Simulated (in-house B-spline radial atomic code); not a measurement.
**Bh⁵⁺: [Rn] 5f14 (6d3/2)2**

Level of theory: Dirac-Hartree-Fock, average of the jj configuration, Fermi nucleus of rms radius 5.97332 fm; calculated with an all-electron radial atomic-structure program (B-spline basis).

Z_r = [3n² - l(l+1)]/(2<r>); Z_e = n√(-2ε); the last column is Slater's effective charge. Values are occupation-weighted means over j. An effective charge above Z reflects the relativistic contraction of the inner shells.

```csv
shell,electrons,ε (eV),<r> (bohr),Z_r,Z_e,Slater
1s,2,-170300,0.0107,140.23,111.88,106.70
2s,2,-34110,0.04393,136.58,100.14,102.85
2p,6,-27481,0.04292,116.50,89.89,102.85
3s,2,-9157.8,0.1157,116.73,77.83,95.75
3p,6,-7327.3,0.1223,102.21,69.62,95.75
3d,10,-5698.8,0.1147,91.55,61.40,85.85
4s,2,-2634.7,0.2486,96.52,55.66,79.25
4p,6,-2023.9,0.2716,84.68,48.79,79.25
4d,10,-1418.2,0.2841,73.92,40.84,67.85
4f,14,-894.5,0.2719,66.20,32.43,56.45
5s,2,-708.27,0.5007,74.89,36.08,49.35
5p,6,-503.72,0.5661,64.47,30.42,49.35
5d,10,-289.14,0.6531,52.82,23.05,35.85
6s,2,-167.99,1.061,50.91,21.08,17.35
6p,6,-110.62,1.283,41.31,17.11,17.35
5f,14,-103.39,0.8221,38.32,13.78,24.45
6d,2,-61.05,1.713,29.78,12.71,6.65
```

The least bound orbital is 6d3/2 at -61.05 eV, and it is also the most diffuse (<r> = 1.713 bohr).

For the 1s electron the small component carries 18.3 % of the norm, the zero-frequency Breit interaction raises the level by 883.1 eV, self-energy by 672.7 eV, and vacuum polarisation lowers it by 215.9 eV.

The density falls to 0.001 bohr⁻³ at 3.152 bohr; Σ<r²> = 41.952 bohr² gives, by the non-relativistic formula and without the paramagnetism of open shells, a Langevin diamagnetic susceptibility of -33.23×10⁻⁶ cm³/mol.

The run behind this took 1.3 s (wall time) on one thread (processor not recorded).
